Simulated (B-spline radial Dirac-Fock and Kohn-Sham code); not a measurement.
## Core and valence levels of No⁴⁷⁺

System: No⁴⁷⁺, 1s2 2s2 2p6 3s2 3p6 3d10 4s2 4p6 4d10 4f9; nuclear rms radius 5.8989 fm (A = 259).

These are calculated numbers from a radial atomic solver; the model is Dirac-Fock energy differences between relaxed states, corrected for Breit and QED terms. Correlation energy is missing from these numbers. Energies are counted from the vacuum level.

All terms are in eV, carry their sign (relaxation lowers the binding energy) and add up to the binding energy; ⟨r⟩ is the mean radius of the orbital in the initial state.

| subshell | −ε (Koopmans) | relaxation | Gaunt | retardation | self-energy | vacuum polarisation | binding energy | ⟨r⟩ (bohr) |
| --- | --- | --- | --- | --- | --- | --- | --- | --- |
| 1s | 152425.4 | -88.80 | -767.60 | 74.67 | -527.58 | 155.31 | 151271.4 | 0.012 |
| 2s | 31481.0 | -43.29 | -100.47 | 8.26 | -93.31 | 27.05 | 31279.2 | 0.048 |
| 2p1/2 | 30520.4 | -49.82 | -166.92 | 14.33 | -13.82 | 4.72 | 30308.9 | 0.038 |
| 2p3/2 | 24023.3 | -41.52 | -99.60 | 25.15 | -8.83 | -0.71 | 23897.8 | 0.050 |
| 3s | 9738.4 | -17.03 | -22.10 | 1.98 | -22.16 | 6.52 | 9685.6 | 0.125 |
| 3p1/2 | 9299.5 | -18.67 | -35.44 | 2.47 | -3.98 | 1.29 | 9245.2 | 0.116 |
| 3p3/2 | 7736.0 | -14.97 | -20.97 | 5.48 | -2.58 | -0.21 | 7702.8 | 0.137 |
| 3d3/2 | 7066.8 | -18.33 | -16.16 | 1.69 | 1.12 | -0.24 | 7034.9 | 0.117 |
| 3d5/2 | 6772.5 | -17.13 | -11.78 | 1.84 | 0.41 | -0.22 | 6745.6 | 0.123 |
| 4s | 3976.9 | -3.47 | -6.63 | 0.67 | -6.58 | 1.94 | 3962.8 | 0.263 |
| 4p1/2 | 3771.4 | -3.73 | -10.22 | 0.77 | -1.15 | 0.39 | 3757.4 | 0.259 |
| 4p3/2 | 3306.7 | -2.67 | -5.88 | 1.65 | -0.77 | -0.06 | 3299.0 | 0.292 |
| 4d3/2 | 2986.8 | -3.07 | -4.17 | 0.47 | 0.29 | -0.07 | 2980.3 | 0.283 |
| 4d5/2 | 2901.8 | -2.74 | -2.97 | 0.54 | 0.09 | -0.06 | 2896.7 | 0.292 |
| 4f | 2494.0 | -3.46 | -1.07 | 0.14 | 0.24 | -0.05 | 2489.8 | 0.272 |

For the deepest level, K (1s), the Breit terms make up -0.458 % of the binding energy, QED -0.246 % and orbital relaxation -0.059 %.

Spin-orbit splittings: 2p 6411.0 eV, 3p 1542.4 eV, 3d 289.3 eV, 4p 458.4 eV, 4d 83.63 eV.

Going to the tabulated ground configuration of the next ion removes an electron from N6,7 (4f), computed at 2489.8 eV. NIST lists 2380 ± 120 eV as the ionisation energy of this species (theoretical), -109.78 eV from the computed value, within the stated uncertainty.
